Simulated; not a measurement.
Th72+, 18 electrons, occupied as [Ar].

Calculated with a radial shooting solver on a logarithmic mesh with Libxc functionals: scalar-relativistic Kohn-Sham, SCAN, spin-polarised, spherical densities, finite nucleus; meta-GGA in the generalised Kohn-Sham scheme; Fermi nuclear charge, rms radius 5.7848 fm.

Energy parts (hartree):
part                       energy
total                 -20217.8903
kinetic                24428.1494
electron-nucleus      -46313.9361
Hartree                 1897.8067
exchange-correlation    -229.9103

Orbitals (lengths in bohr, moments of r in powers of bohr):
orbital  occ.  eigenvalue (hartree)  <1/r>
1s          2             -4268.857  117.9
2s          2             -970.3891  28.04
2p          6             -848.8314  23.68
3s          2             -380.8953  11.01
3p          6             -345.7380  9.787

The highest occupied level is 3p at -9408.0 eV. Summed over all electrons, <r^2> = 0.2245 bohr^2, which gives a Langevin (diamagnetic) susceptibility term of -0.178 x 10^-6 cm^3/mol. The density falls to 0.001 e/bohr^3 at r = 0.47 bohr. For comparison, the ionisation energy in NIST's Atomic Spectra Database is 9220 eV (theoretical). In exact Kohn-Sham theory the highest level is minus the ionisation energy, but local and semilocal functionals leave it too shallow, through self-interaction and a potential that decays too fast; potentials with the right tail come closer. The electron density at the nucleus is 5.703e+06 e/bohr^3 (large components only).

Beside tabulated values, note that scalar-relativistic runs lack spin-orbit coupling.

Empty levels of this run are not shown, since the potential may be unsettled where no density lies.

Timing: the calculation behind this took 0.07 s on one thread (processor not recorded).
